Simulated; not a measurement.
Gas-phase electronic energies from the program, PBE0-D4/def2-TZVP geometries. CBS: MP2 limit from def2 TZ/QZ plus the TZ coupled-cluster correction, frozen cores. Double bonds are as drawn, so ΔE can hold a change between cis and trans. Functionals use def2-TZVPP. B3LYP here is the variant with VWN-RPA as its local correlation; programs differ in this. One conformer a species, not always the lowest.

`O=C/C(F)=C/F` + `BO[SiH3]` → `O=CBO[SiH3]` + `F/C=C/F`  (formal exchange of groups at a C–C bond)

```tsv
level	ΔE (kJ/mol)	difference from CCSD(T)/CBS
PBE-D4	12.6	11.2
r2SCAN-D4	16.4	15.0
PBE0-D4	10.7	9.3
B3LYP-D4	9.0	7.6
ωB97X-V	6.4	5.0
ωB97M-V	3.0	1.6
B2PLYP	9.5	8.1
PBE	14.3	12.9
r2SCAN	16.7	15.3
PBE0	12.2	10.8
B3LYP	11.8	10.4
HF/def2-TZVPP	10.5	9.1
MP2/def2-TZVPP	8.1	6.7
SCS-MP2/def2-TZVPP	6.3	4.9
CCSD/def2-TZVPP	2.1	0.7
CCSD(T)/def2-TZVPP	3.1	1.7
HF/def2-QZVPP	10.9	9.5
MP2/def2-QZVPP	7.3	5.9
SCS-MP2/def2-QZVPP	5.5	4.1
HF/CBS(def2)	10.9	9.5
MP2/CBS(def2)	6.4	5.0
CCSD/CBS(def2)	0.4	-1.0
CCSD(T)/CBS	1.4	0
```

Largest T1 diagnostic among the species: 0.015.

CCSD(T)/CBS has its own doubt, a few kJ/mol and more with outer-core shells, so smaller differences from it don't rank the levels.

Wall-clock times of runs on species here (6 to 10 atoms): PBE-D4/def2-TZVPP single point (4 runs), 0.55 to 2.2 s each; CCSD(T)/def2-TZVPP single point (4 runs), 8 s to 2.3 min each. They ran on 4 threads of various Arm Neoverse and Intel Xeon processors (where recorded). Some hosts were shared with other jobs. The program was a development build.
